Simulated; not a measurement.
C2H5FSeSi, SMILES `FC1([SeH])C[SiH2]1`, charge 0, multiplicity 1.

Problem. Give a relaxed structure at PBE0-D4/def2-TZVP. (Estimate.)

Solution. The program gave:
Z-matrix (Å, degrees):
```
C
Se 1 1.923
C 1 1.528 2 113.3
F 1 1.372 2 113.6 3 132.2
Si 1 1.863 2 119.4 3 -74.2
H 2 1.470 1 95.9 3 147.6
H 3 1.088 1 112.4 2 139.2
H 3 1.085 1 118.6 2 3.9
H 5 1.477 1 118.3 2 -154.8
H 5 1.475 1 119.3 2 -4.0
```
This is one stationary point; other conformers may exist.

Wall-clock time of a run on this molecule: PBE0-D4/def2-TZVP vibrational analysis, 3.4 min. It ran on 4 threads (processor not recorded). Development build of the program.
